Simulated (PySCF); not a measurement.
C2H6InNO, neutral, multiplicity 1. Atoms are numbered in the order given.

```xyz
11

In    -0.9521     0.1877     0.0429
H     -1.4914    -0.8414     1.3123
H     -1.6330     0.7504    -1.4427
O      0.6261     1.3434     0.7041
H      0.7425     2.1252     0.1471
C      2.9972    -0.5741     0.1076
C      1.8024    -1.1439    -0.4843
N      0.7744    -1.4899    -0.8968
H      2.6306     0.3515     0.5939
H      3.7461    -0.3380    -0.6621
H      3.4312    -1.2556     0.8534
```
Charge 0, spin multiplicity 1.

Coordinates come from a B3LYP-D3(BJ)/def2-SVP optimisation. The structure was generated by enumeration; whether it is a known compound was not checked. The def2 effective core potentials stand for the cores of In; spin–orbit coupling is left out.

These are TDA-B3LYP/def2-SVPD (PySCF 2.14.0) values and carry that method's errors.

Vertical excitations. Isolated molecule, no solvent.

Computed lowest excited states:
```tsv
state	energy (eV)	λ (nm)	f	main pairs
S1	5.58	222	0.003	HOMO→LUMO 94 %
S2	5.78	215	0.019	HOMO−1→LUMO 96 %
S3	6.02	206	0.024	HOMO→LUMO+1 82 %
S4	6.17	201	0.028	HOMO−2→LUMO 86 %
S5	6.42	193	0.005	HOMO→LUMO+2 94 %
S6	6.51	190	0.074	HOMO−1→LUMO+1 54 %, HOMO→LUMO+3 20 %, HOMO−1→LUMO+3 11 %
S7	6.60	188	0.020	HOMO→LUMO+3 67 %, HOMO−1→LUMO+1 20 %
S8	6.69	185	0.005	HOMO−1→LUMO+2 90 %
S9	6.89	180	0.032	HOMO−1→LUMO+3 75 %
S10	6.96	178	0.049	HOMO−2→LUMO+1 76 %
T1	5.28	235	0	HOMO→LUMO 91 %
T2	5.50	225	0	HOMO−1→LUMO 69 %, HOMO→LUMO+1 16 %
T3	5.59	222	0	HOMO→LUMO+1 64 %, HOMO−1→LUMO 23 %
T4	5.71	217	0	HOMO−1→LUMO+1 69 %
```
Triplets are in the Tamm–Dancoff approximation.
